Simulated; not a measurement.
Reactions of `F[SiH2]O[SiH2][SiH3]`.

Isolated molecules relaxed with PBE0-D4/def2-TZVP; ΔE leaves out vibrations. CBS: MP2 limit from def2 TZ/QZ plus the TZ coupled-cluster correction, frozen cores. This one scheme is used for every species, atoms too. No spin–orbit coupling; open shells (•) take unrestricted orbitals. Spin–orbit coupling would lower the free atoms: a little for F, O, Si. For Ge outer-core shells are correlated without core-valence functions, so the limit isn't a true one: a few kJ/mol of doubt a bond, and 10 to 20 or more in all where bonds break to atoms. Scalar relativity is left out up to krypton. One conformer a species, not always the lowest.

**Question.** Order these by ΔE at CCSD(T)/CBS, lowest first. (Best estimate.)
A. `F[SiH2]O[SiH2][SiH3]` + H₂S → `[SiH3][SiH2]O[SiH2]S` + H–F
B. `F[SiH2]O[SiH2][SiH3]` → `O[SiH](F)[SiH2][SiH3]`
C. `F[SiH2]O[SiH2][SiH3]` + `O[SiH](S)Cl` → `[SiH3]O[SiH](S)Cl` + `F[SiH2]O[SiH3]`
D. `F[SiH2]O[SiH2][SiH3]` + BH₃ → `B[SiH2]O[SiH2]F` + SiH₄
E. `F[SiH2]O[SiH2][SiH3]` → F• + 7 H• + O• + 3 Si•
F. `F[SiH2]O[SiH2][SiH3]` → `O[SiH2][SiH3]` + `F[SiH]`
G. `F[SiH2]O[SiH2][SiH3]` + `[CH3][GeH2][F]` → `[CH3][GeH]([F])[SiH2]F` + `O[SiH2][SiH3]`
H. `F[SiH2]O[SiH2][SiH3]` + ethylene → `C=C[SiH2]O[SiH2]F` + SiH₄

**Answer.** C (-108.1 kJ/mol), H (-14.2 kJ/mol), D (+12.8 kJ/mol), A (+83.0 kJ/mol), B (+100.6 kJ/mol), G (+132.8 kJ/mol), F (+335.7 kJ/mol), E (+4075.8 kJ/mol).

Largest T1 diagnostic: 0.015, for `F[SiH]`.

Wall-clock times of runs on species here (2 to 13 atoms): PBE0-D4/def2-TZVP relaxation (17 runs), 0.6 s to 4.2 min each on 2 to 4 threads, plus one NVIDIA H100 GPU for 2 of the runs; PBE0-D4/def2-TZVP vibrational analysis (12 runs), 1.2 s to 2.5 min each on 2 to 4 threads, plus one NVIDIA H100 GPU for one of the runs. They ran on various AMD EPYC, Arm Neoverse and Intel Xeon processors (where recorded). Some hosts and some GPUs were shared with other jobs. The program was a development build.
